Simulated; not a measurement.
All-electron atom: Bk40+ in [Kr] 4d10 4f11. Method: Dirac Kohn-Sham, relativistic LDA (MacDonald-Vosko exchange, VWN5 correlation), spin-unpolarised, spherical densities, finite nucleus; open shells fill j = l - 1/2 first; Fermi nuclear charge, rms radius 5.82 fm (estimated from 0.836 A^(1/3) + 0.57 fm); computed with a radial shooting solver on a logarithmic mesh with Libxc functionals.

Spin-orbit splittings of the eigenvalues, e(l+1/2) - e(l-1/2), with zeta = 2 splitting/(2l+1) and mean radii in bohr:

shell  occ.  splitting (eV)  zeta (eV)  <r> j=l-1/2  <r> j=l+1/2
2p        6            4918       3279      0.04198      0.05284
3p        6            1158      771.8       0.1272       0.1465
3d       10           229.8      91.93       0.1257       0.1313
4p        6               ?          ?       0.2849       0.3190
4d       10           62.02      24.81       0.3100       0.3194
4f       11           18.02      5.148       0.2961       0.3004

Estimate the 4p splitting.

Answer. 329.2 eV (zeta = 219.5 eV).

Timing: the calculation behind this needed 0.1 s of wall time on one thread (processor not recorded).
